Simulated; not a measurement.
Values are calculated unless marked as measured or tabulated.
Mc I, 115 electrons, occupied as [Rn] 5f14 6d10 7s2 7p3 (a chosen configuration; the ground configuration is not known).

Code: a radial shooting solver on a logarithmic mesh with Libxc functionals. Model: non-relativistic Kohn-Sham, PBE, spin-polarised, spherical densities, point nucleus; open shells are filled with parallel spins first (spin-orbit coupling, left out, can overturn this in heavy ions); relativity is left out, which matters for an element this heavy.

Energy parts (hartree):
total: -43589.5250
kinetic: 43582.6390
electron-nucleus: -103223.9955
Hartree: 16677.6724
exchange-correlation: -625.8409

Orbitals (lengths in bohr, moments of r in powers of bohr; r(90%) holds 90 % of the orbital's charge):
| orbital | occ. | eigenvalue (hartree) | r(90%) | <r> | <r^4> |
|---|---|---|---|---|---|
| 1s up | 1 | -5867.720 | 0.0233 | 0.01313 | 1.332e-07 |
| 1s down | 1 | -5867.719 | 0.0233 | 0.01313 | 1.332e-07 |
| 2s up | 1 | -1065.456 | 0.0833 | 0.05451 | 0.00002012 |
| 2s down | 1 | -1065.455 | 0.0833 | 0.05451 | 0.00002012 |
| 2p up | 3 | -1038.281 | 0.0738 | 0.04585 | 0.00001232 |
| 2p down | 3 | -1038.280 | 0.0738 | 0.04585 | 0.00001232 |
| 3s up | 1 | -290.0535 | 0.194 | 0.1335 | 0.0006045 |
| 3s down | 1 | -290.0531 | 0.194 | 0.1335 | 0.0006045 |
| 3p up | 3 | -276.0955 | 0.187 | 0.1259 | 0.0005131 |
| 3p down | 3 | -276.0951 | 0.187 | 0.1259 | 0.0005131 |
| 3d up | 5 | -249.9916 | 0.166 | 0.1082 | 0.0003130 |
| 3d down | 5 | -249.9912 | 0.166 | 0.1082 | 0.0003130 |
| 4s up | 1 | -83.42961 | 0.388 | 0.2743 | 0.009989 |
| 4s down | 1 | -83.42901 | 0.388 | 0.2743 | 0.009989 |
| 4p up | 3 | -76.49170 | 0.388 | 0.2709 | 0.009826 |
| 4p down | 3 | -76.49105 | 0.388 | 0.2709 | 0.009826 |
| 4d up | 5 | -63.43270 | 0.383 | 0.2616 | 0.009166 |
| 4d down | 5 | -63.43208 | 0.383 | 0.2616 | 0.009166 |
| 4f up | 7 | -44.99917 | 0.362 | 0.2398 | 0.007179 |
| 4f down | 7 | -44.99860 | 0.362 | 0.2398 | 0.007179 |
| 5s up | 1 | -21.26195 | 0.744 | 0.5316 | 0.1365 |
| 5s down | 1 | -21.26083 | 0.744 | 0.5316 | 0.1365 |
| 5p up | 3 | -18.17306 | 0.764 | 0.5426 | 0.1513 |
| 5p down | 3 | -18.17187 | 0.764 | 0.5426 | 0.1513 |
| 5d up | 5 | -12.52944 | 0.814 | 0.5680 | 0.1916 |
| 5d down | 5 | -12.52809 | 0.813 | 0.5680 | 0.1915 |
| 5f up | 7 | -5.20834 | 0.937 | 0.6307 | 0.3337 |
| 5f down | 7 | -5.20656 | 0.937 | 0.6306 | 0.3336 |
| 6s up | 1 | -3.85436 | 1.52 | 1.087 | 2.398 |
| 6s down | 1 | -3.85098 | 1.52 | 1.086 | 2.392 |
| 6p up | 3 | -2.77721 | 1.65 | 1.165 | 3.270 |
| 6p down | 3 | -2.77353 | 1.65 | 1.164 | 3.247 |
| 6d up | 5 | -1.03592 | 2.09 | 1.425 | 8.375 |
| 6d down | 5 | -1.02716 | 2.06 | 1.415 | 8.002 |
| 7s up | 1 | -0.39289 | 3.95 | 2.737 | 105.9 |
| 7s down | 1 | -0.33742 | 3.94 | 2.714 | 105.4 |
| 7p up | 3 | -0.18706 | 4.93 | 3.343 | 258.2 |
| 7p down | 0 | -0.12838 | 5.11 | 3.413 | 300.5 |

The highest occupied level is 7p up at -5.090 eV. Summed over all electrons, <r^2> = 104.7 bohr^2, which gives a Langevin (diamagnetic) susceptibility term of -82.9 x 10^-6 cm^3/mol. Virial ratio -V/T = 2.00016. The electron density at the nucleus is 1.106e+06 e/bohr^3. The density falls to 0.001 e/bohr^3 at r = 5.08 bohr.

Time and hardware: the calculation behind this took 0.33 s of wall time on one thread (processor not recorded).
